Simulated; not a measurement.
Highest harmonic wavenumber: PBE against B3LYP (VWN5) for 6 heavy main-group (beyond krypton) species (cm⁻¹; each level at its own relaxed geometries; where no basis is named, def2-TZVP with def2 ECPs; DFT functionals carry a dispersion term only where D3 is named).

```json
[
 {"species": "[SnCl3]+, singlet", "quantity": "highest mode", "PBE": "433"},
 {"species": "TeCl4, singlet", "quantity": "highest mode", "PBE": "357"},
 {"species": "SbF5 (SMILES [F][Sb]([F])([F])([F])[F]), singlet", "quantity": "highest mode", "PBE": "668"},
 {"species": "SbCl5 (SMILES [Cl][Sb]([Cl])([Cl])([Cl])[Cl]), singlet", "quantity": "highest mode", "PBE": "367"},
 {"species": "[InBr2]+, singlet", "quantity": "highest mode", "PBE": "354"},
 {"species": "[SbCl4]+, singlet", "quantity": "highest mode", "PBE": "419"}
]
```

Question: Predict the sign and size of the difference between PBE and B3LYP (VWN5) for these rows.

Answer: Over these rows PBE lies above B3LYP (VWN5) in 0 and below it in 6. Mean signed difference -10.8 cm⁻¹ (median -6.6), mean absolute 10.8 cm⁻¹. Range: -33 (SbF5 (SMILES [F][Sb]([F])([F])([F])[F]), singlet) to -2 ([InBr2]+, singlet); nearest: [InBr2]+, singlet.

```
species                                                     quantity  PBE  B3LYP (VWN5)  PBE − B3LYP (VWN5)
------------------------------------------------------  ------------  ---  ------------  ------------------
[SnCl3]+, singlet                                       highest mode  433           440                  -7
TeCl4, singlet                                          highest mode  357           367                 -10
SbF5 (SMILES [F][Sb]([F])([F])([F])[F]), singlet        highest mode  668           701                 -33
SbCl5 (SMILES [Cl][Sb]([Cl])([Cl])([Cl])[Cl]), singlet  highest mode  367           373                  -6
[InBr2]+, singlet                                       highest mode  354           355                  -2
[SbCl4]+, singlet                                       highest mode  419           425                  -6
```

Modes are matched by rank, not by symmetry. B3LYP (VWN5) is itself an approximate functional, so these are differences between two approximations. How the rows were picked: each rests on the lowest structure that B3LYP (VWN5) found for a species, here main-group singlets alone with hydrogen on one element at most, and only if it has the bonds drawn (isomer and cluster sets apart). 6 such values of this class stand on points that pass the checks (modes over 15 cm⁻¹, clear bonding, no singlet with degenerate open orbitals and, where defined, T1 under 0.022 for singlets or 0.03 for open shells and <S²> within 0.1 of the pure value); species with a large T1 in CCSD(T) are not taken. For 6 of them PBE reaches like points (same bonds, angles within 12°, torsions within 30°, angle sums at three-coordinate atoms within 8°) that pass too. All of them are shown. Differences are taken before rounding.
